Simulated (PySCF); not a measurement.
Ligands exchanged one at a time, In OCH3-C2H5. Gas-phase values, no solvent. One relaxed conformer stands for each flexible species; it need not be the lowest. Strings in code marks are SMILES.

Computed with PySCF with CAM-B3LYP-D3(BJ)/def2-TZVP // CAM-B3LYP-D3(BJ)/def2-SVP. All candidates: neutral, multiplicity 1. Excitations are Tamm–Dancoff values on a coarser integration grid. The basis has no diffuse functions, so Rydberg states are missing or too high.

```json
{
 "S1 excitation (TDA)": "4.31 eV",
 "LUMO": "-0.14 eV",
 "HOMO": "-7.73 eV"
}
```

**Question.** Identify which member has these values.
A. `C[O][In]([O]C)[O]C`
B. `C[CH2][In]([O]C)[O]C`
C. `C[CH2][In]([CH2]C)[O]C`
D. `C[CH2][In]([CH2]C)[CH2]C`

**Answer.** D, `C[CH2][In]([CH2]C)[CH2]C`. The others give `C[CH2][In]([O]C)[O]C`: 5.05 eV, -0.06 eV, -8.49 eV; `C[CH2][In]([CH2]C)[O]C`: 4.73 eV, -0.10 eV, -8.08 eV; `C[O][In]([O]C)[O]C`: 4.53 eV, -0.94 eV, -9.09 eV
